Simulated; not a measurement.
Species: Cm III. Configuration: [Xe] 4f14 5d10 5f9 6s1 6p6 (not the ground configuration). Method: scalar-relativistic Kohn-Sham, BLYP, spin-polarised, spherical densities, finite nucleus; open shells are filled with parallel spins first (spin-orbit coupling, left out, can overturn this in heavy ions); Fermi nuclear charge, rms radius 5.8153 fm; computed with a radial shooting solver on a logarithmic mesh with Libxc functionals.

Local quantities along the radius. ELF = 1/(1 + alpha^2) is the electron localisation function; alpha = (tau - tau_W)/tau_unif compares the Pauli kinetic energy density with that of the uniform gas (summed over spins); -r V(r) is the screened charge that the Kohn-Sham potential of spin up presents (atomic units); s = |grad rho|/(2 (3 pi^2)^(1/3) rho^(4/3)) is the reduced gradient; r v_xc is r times the local exchange-correlation potential of spin up (hartree bohr). tau is taken from the large components.

| r (bohr) | ELF | alpha | -r V(r) | s | r v_xc |
|---|---|---|---|---|---|
| 0.001143 | 1.000 | 0.02193 | 95.25 | 0.8867 | -0.1876 |
| 0.001575 | 0.999 | 0.02691 | 94.94 | 0.7827 | -0.2208 |
| 0.002151 | 0.999 | 0.03472 | 94.53 | 0.7147 | -0.2608 |
| 0.002939 | 0.998 | 0.04810 | 93.98 | 0.6762 | -0.3079 |
| 0.004047 | 0.995 | 0.07390 | 93.22 | 0.6654 | -0.3617 |
| 0.005529 | 0.984 | 0.1263 | 92.24 | 0.6821 | -0.4152 |
| 0.007553 | 0.943 | 0.2465 | 90.95 | 0.7209 | -0.4633 |
| 0.0104 | 0.769 | 0.5484 | 89.25 | 0.7540 | -0.5006 |
| 0.01421 | 0.445 | 1.117 | 87.10 | 0.6833 | -0.5266 |
| 0.01941 | 0.343 | 1.384 | 84.38 | 0.4397 | -0.5707 |
| 0.02673 | 0.562 | 0.8837 | 80.92 | 0.2829 | -0.7033 |
| 0.03652 | 0.742 | 0.5891 | 76.76 | 0.3470 | -0.8420 |
| 0.0499 | 0.625 | 0.7739 | 71.71 | 0.4660 | -0.8993 |
| 0.06872 | 0.353 | 1.355 | 65.58 | 0.3611 | -0.9106 |
| 0.09388 | 0.559 | 0.8882 | 58.80 | 0.2021 | -1.101 |
| 0.1282 | 0.688 | 0.6741 | 51.28 | 0.3640 | -1.240 |
| 0.1766 | 0.337 | 1.402 | 43.01 | 0.3878 | -1.163 |
| 0.2413 | 0.557 | 0.8922 | 34.88 | 0.1589 | -1.381 |
| 0.3296 | 0.694 | 0.6637 | 27.11 | 0.3947 | -1.488 |
| 0.4539 | 0.317 | 1.469 | 20.19 | 0.5136 | -1.250 |
| 0.6202 | 0.564 | 0.8790 | 14.58 | 0.2728 | -1.365 |
| 0.8472 | 0.578 | 0.8543 | 9.944 | 0.4718 | -1.401 |
| 1.167 | 0.402 | 1.220 | 6.546 | 0.5258 | -1.309 |
| 1.594 | 0.506 | 0.9872 | 4.468 | 0.6221 | -1.221 |
| 2.178 | 0.392 | 1.244 | 3.289 | 1.104 | -0.9735 |
| 2.999 | 0.077 | 3.474 | 2.712 | 2.365 | -0.6675 |
| 4.097 | 0.003 | 18.49 | 2.481 | 5.844 | -0.4774 |
| 5.597 | 0.000 | 145.3 | 2.232 | 17.45 | -0.2316 |

On this mesh the ELF has minima near r = 0.019, 0.069, 0.18, 0.45, 1.2 bohr, which separate the shells, and maxima near 0.037 (0.74), 0.13 (0.69), 0.28 (0.70), 0.73 (0.65), 1.6 (0.51).

The run behind this took 0.52 s on one thread of Arm Neoverse N1. The host was shared, so the time is rough.
